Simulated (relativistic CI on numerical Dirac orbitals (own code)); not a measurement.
## Radial parameters of Hs LXII

Method of calculation: Dirac-Coulomb-Breit CI, KLI orbitals optimised for each configuration, model QED (radiative potential, 1s self-energy scaled to tabulated hydrogen-like ionisation energies), unscaled Slater integrals (own radial code, finite nucleus).

Slater integrals F^k, G^k are unscaled and averaged over j, outside the closed core [Ar] 3d10; ζ comes from projecting the Hamiltonian with its Breit term on Σ l·s of the shell.

- 4s2.4p6.4d10.4f: ζ(4f) = 87995 cm⁻¹; <r>(4f) = 0.2328, <r^2>(4f) = 0.06124 (bohr units).
- 4s2.4p6.4d9.4f2: ζ(4d) = 395070, F^2(4f,4f) = 460390, F^4(4f,4f) = 303090, F^6(4f,4f) = 222670, F^2(4d,4f) = 395610, F^4(4d,4f) = 255980, G^1(4d,4f) = 383210, G^3(4d,4f) = 270580, G^5(4d,4f) = 200740, ζ(4f) = 87514 cm⁻¹; <r>(4d) = 0.2541, <r^2>(4d) = 0.07406, <r>(4f) = 0.2331, <r^2>(4f) = 0.06138 (bohr units).
- 4s2.4p5.4d10.4f2: ζ(4p) = 3.7046e+06, F^2(4f,4f) = 460390, F^4(4f,4f) = 303090, F^6(4f,4f) = 222670, F^2(4p,4f) = 404230, G^2(4p,4f) = 310950, G^4(4p,4f) = 230420, ζ(4f) = 87304 cm⁻¹; <r>(4p) = 0.25, <r^2>(4p) = 0.07135, <r>(4f) = 0.2331, <r^2>(4f) = 0.06138 (bohr units).

Averages of the first 10 configurations, taken without configuration mixing, which lowers the lowest level and can move excited configurations by several eV; other configurations of the list can lie among them:

| Configuration | Parity | States | Average energy above the lowest level (eV) |
| --- | --- | --- | --- |
| 4s2.4p6.4d10.4f | odd | 14 | 22.7 |
| 4s2.4p6.4d9.4f2 | even | 910 | 474.6 |
| 4s2.4p5.4d10.4f2 | odd | 546 | 1121.2 |
| 4s2.4p6.4d10.5s | even | 2 | 749.9 |
| 4s2.4p4.4d10.4f3 | odd | 5460 | 2221.5 |
| 4s2.4p6.4d10.5p | odd | 6 | 1047.0 |
| 4s.4p6.4d10.4f2 | even | 182 | 1807.4 |
| 4s2.4p6.4d9.4f.5s | odd | 280 | 1196.3 |
| 4s2.4p6.4d8.4f2.5s | even | 8190 | 1647.3 |
| 4s2.4p6.4d10.5d | even | 10 | 1330.7 |

Run time: the calculation behind this took 1.8 s on one thread (processor not recorded).
